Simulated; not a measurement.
```yaml
crystal:
  periodic: [false, false, false]
  atoms:
    - {symbol: C, position_ang: [-1.787000, -0.106494, 0.660146]}
    - {symbol: N, position_ang: [-1.081448, -0.164710, -0.385329]}
    - {symbol: In, position_ang: [0.947848, 0.087617, -0.109336]}
    - {symbol: F, position_ang: [1.378149, 0.376755, 1.782904]}
    - {symbol: S, position_ang: [2.803446, 0.099829, -1.557253]}
    - {symbol: H, position_ang: [-2.875018, -0.234977, 0.565794]}
    - {symbol: H, position_ang: [-1.423348, 0.063249, 1.683272]}
    - {symbol: H, position_ang: [2.037372, -0.121269, -2.640208]}
basis:
  gaussian: {orbitals: def2-SVP, nuclear_model: gaussian}
hamiltonian: {xc: {name: revPBE}}
accuracy: high
output: {forces: true}
```

```sh
$ dft run in.yaml --threads 4 --pin off --events-out ev --progress --plain --max-ram 10444MiB
```

Shortened log:

```
Functional definition: revPBE
2335 factors; integrals over basis functions are off by at most 7.7e-9 eV
mean field evaluation 1: about -21283.0034 eV, gradient 6.6e1 eV
mean field evaluation 2: about -21200.0730 eV, gradient 1.7e2 eV
mean field evaluation 4: about -21291.6173 eV, gradient 2.2e1 eV
mean field evaluation 8: about -21292.8256 eV, gradient 9.5e-1 eV
mean field evaluation 16: about -21292.8190 eV, gradient 1.1e-4 eV
mean field -21292.81904861 eV, -782.4966672454 hartree, gradient 2.2e-8 eV, S^2 0.000000; 0 other end points of the search recorded, 0 dependent functions left out
reference -21292.81905428 eV, -782.4966674536 hartree; 31, 31 occupied and 70, 70 virtual orbitals, 2335 factors
Total energy: -21292.81905428 eV, -782.4966674536 hartree
Atom 0 at    -1.787000    -0.106494     0.660146 Å, force    -0.359172     0.035764     0.581076 eV/Å
Atom 1 at    -1.081448    -0.164710    -0.385329 Å, force    -0.163732    -0.189735    -1.346197 eV/Å
Atom 2 at     0.947848     0.087617    -0.109336 Å, force     0.178730    -0.007885    -0.210312 eV/Å
Atom 3 at     1.378149     0.376755     1.782904 Å, force     0.224384     0.138397     0.890491 eV/Å
Atom 4 at     2.803446     0.099829    -1.557253 Å, force     0.932117     0.084437    -0.118385 eV/Å
Atom 5 at    -2.875018    -0.234977     0.565794 Å, force    -0.666558    -0.072576    -0.010635 eV/Å
Atom 6 at    -1.423348     0.063249     1.683272 Å, force     0.146035     0.096461     0.631631 eV/Å
Atom 7 at     2.037372    -0.121269    -2.640208 Å, force    -0.291803    -0.084863    -0.417668 eV/Å
Dipole moment:    -0.332842    -0.071985    -0.281831 e Å
```

Hardware: 4 threads of an Arm Neoverse V1 on a shared host. Wall time 3.8 s, peak host memory 0.45 GiB.
